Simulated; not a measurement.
Exchange energies: the exact (Fock) value of the Kohn-Sham orbitals and density-functional approximations, in hartree. Species: B+ [He] 2s2; Si3+ [Ne] 3s1; Tc [Kr] 4d5 5s2. Calculated with a radial shooting solver on a logarithmic mesh with Libxc functionals: non-relativistic Kohn-Sham, LDA (Slater exchange, Perdew-Wang correlation), spin-polarised, spherical densities, point nucleus. Every spin shell is full or empty, so the densities are truly spherical. Functionals are evaluated on that one density, not self-consistently.

\begin{tabular}{lrrr}
functional & B+ & Si3+ & Tc \\ \hline
exact & -3.45925 & -19.4366 & -124.211 \\
LDA & -3.0117 & -17.802 & -117.84 \\
B88 & -3.4540 & -19.442 & -124.30 \\
PBE & -3.4264 & -19.329 & -123.73 \\
PBEsol & -3.2758 & -18.729 & -121.29 \\
revPBE & -3.4693 & -19.425 & -123.92 \\
WC & -3.3543 & -19.109 & -123.12 \\
AM05 & -3.1068 & -18.028 & -118.31 \\
G96 & -3.4538 & -19.461 & -124.66 \\
EV93 & -3.6226 & -19.734 & -124.02 \\
APBE & -3.4811 & -19.559 & -124.70 \\
TPSS & -3.4765 & -19.494 & -123.98 \\
revTPSS & -3.4696 & -19.369 & -123.15 \\
r2SCAN & -3.4479 & -19.452 & -124.14 \\
MS2 & -3.4796 & -19.472 & -123.59 \\
Tao-Mo & -3.4822 & -19.430 & -123.31 \\
\end{tabular}

Cost: 3 timed runs behind this took 0.11 to 0.29 s of wall time each, on one thread (processor not recorded).
